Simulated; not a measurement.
The numbers below are computed, except where a source is named.
Neutral nobelium, configuration [Rn] 5f14 7s1 7d1 (not the ground configuration).

Level of theory: scalar-relativistic Kohn-Sham, r2SCAN, spin-polarised, spherical densities, finite nucleus; open shells are filled with parallel spins first (spin-orbit coupling, left out, can overturn this in heavy ions); meta-GGA in the generalised Kohn-Sham scheme; Fermi nuclear charge, rms radius 5.9 fm (estimated from 0.836 A^(1/3) + 0.57 fm) (a radial shooting solver on a logarithmic mesh with Libxc functionals).

Energy parts (hartree):
| part | energy |
|---|---|
| total | -36545.9079 |
| kinetic | 45166.4036 |
| electron-nucleus | -94536.3937 |
| Hartree | 13395.6359 |
| exchange-correlation | -571.5538 |

Orbitals (lengths in bohr, moments of r in powers of bohr; r(90%) holds 90 % of the orbital's charge):
orbital,occ.,eigenvalue (hartree),r(90%)
1s up,1,-5516.064,0.0218
1s down,1,-5516.064,0.0218
2s up,1,-1076.291,0.0765
2s down,1,-1076.291,0.0765
2p up,3,-856.6719,0.0770
2p down,3,-856.6717,0.0770
3s up,1,-281.0215,0.186
3s down,1,-281.0215,0.186
3p up,3,-221.2888,0.199
3p down,3,-221.2889,0.199
3d up,5,-177.4548,0.188
3d down,5,-177.4548,0.188
4s up,1,-76.04615,0.386
4s down,1,-76.04584,0.386
4p up,3,-56.57703,0.426
4p down,3,-56.57664,0.426
4d up,5,-39.78542,0.450
4d down,5,-39.78500,0.450
4f up,7,-23.05026,0.451
4f down,7,-23.05001,0.451
5s up,1,-17.70634,0.771
5s down,1,-17.70635,0.771
5p up,3,-11.47048,0.883
5p down,3,-11.47065,0.883
5d up,5,-5.65906,1.04
5d down,5,-5.65893,1.04
5f up,7,-0.38548,1.70
5f down,7,-0.38346,1.69
6s up,1,-2.55850,1.73
6s down,1,-2.55853,1.73
6p up,3,-1.14215,2.28
6p down,3,-1.13881,2.25
7s up,1,-0.28825,5.02
7d up,1,-0.02517,18.2

The highest occupied level is 7d up at -0.685 eV. The spin density at the nucleus is 380.3 e/bohr^3 (1s 1.7, 2s 0.5, 3s 0.6, 4s -0.3, 5s 1.7, 6s 3.1, 7s 373.0). The density falls to 0.001 e/bohr^3 at r = 4.31 bohr.

Empty levels of this run are not shown, since the potential may be unsettled where no density lies.

Time and hardware: the run behind this took 0.67 s on one thread (processor not recorded).
